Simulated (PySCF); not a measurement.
## Nonlinear optical response: 2-ethylthiophene (CCc1cccs1, C₆H₈S)

Geometry (Å), atoms numbered from 1 in this order:
```xyz
15

C    -2.224    0.461    0.176
C    -1.212   -0.507   -0.431
C     0.213   -0.130   -0.174
C     1.116   -0.727    0.671
C     2.380   -0.072    0.699
C     2.422    1.019   -0.126
S     0.925    1.251   -0.938
H    -3.255    0.139   -0.035
H    -2.095    1.476   -0.232
H    -2.098    0.525    1.267
H    -1.385   -0.588   -1.518
H    -1.367   -1.518   -0.022
H     0.874   -1.617    1.255
H     3.227   -0.399    1.305
H     3.255    1.699   -0.305
```

Method used: quadratic response CAM-B3LYP/aug-cc-pVDZ first hyperpolarisability, Taylor convention, gas phase in PySCF. Geometry: PBE0-D3(BJ)/def2-SVP.

Task: Give β for the processes computed.

Result: In au, Taylor convention; the vector part is βᵢ = ⅓ Σⱼ (βᵢⱼⱼ + βⱼᵢⱼ + βⱼⱼᵢ); β∥ is 3/5 of the vector part along the dipole, the dipole points from − to +:
```tsv
process	λ (nm)	β vector norm	β∥	β HRS	depolarisation ratio
static β(0;0,0)	∞	43.1	23.2	22.5	2.95
second harmonic β(−2ω;ω,ω)	1907	44.6	23.6	23.8	2.91
Pockels β(−ω;ω,0)	1907	43.6	23.4	–	–
second harmonic β(−2ω;ω,ω)	1064	48.6	24.4	27.2	2.80
Pockels β(−ω;ω,0)	1064	44.7	23.7	–	–
```

Task: Which lowest excitations, dipole and polarisabilities go with it?

Result: S1 5.50 eV (f = 0.130); S2 5.83 eV (f = 0.003); S3 5.84 eV (f = 0.082); dipole 0.71 D; isotropic α 89.5 au static, 89.8 au at 1907 nm, 90.5 au at 1064 nm, 90.7 au at 953.5 nm, 93.6 au at 532 nm.

Cost: the PySCF run behind this (15 atoms in its input) took 45 s of wall time on one thread of Intel Xeon Platinum 8488C, with a peak memory of 0.92 GiB. The host was shared with other jobs, which can slow a run.
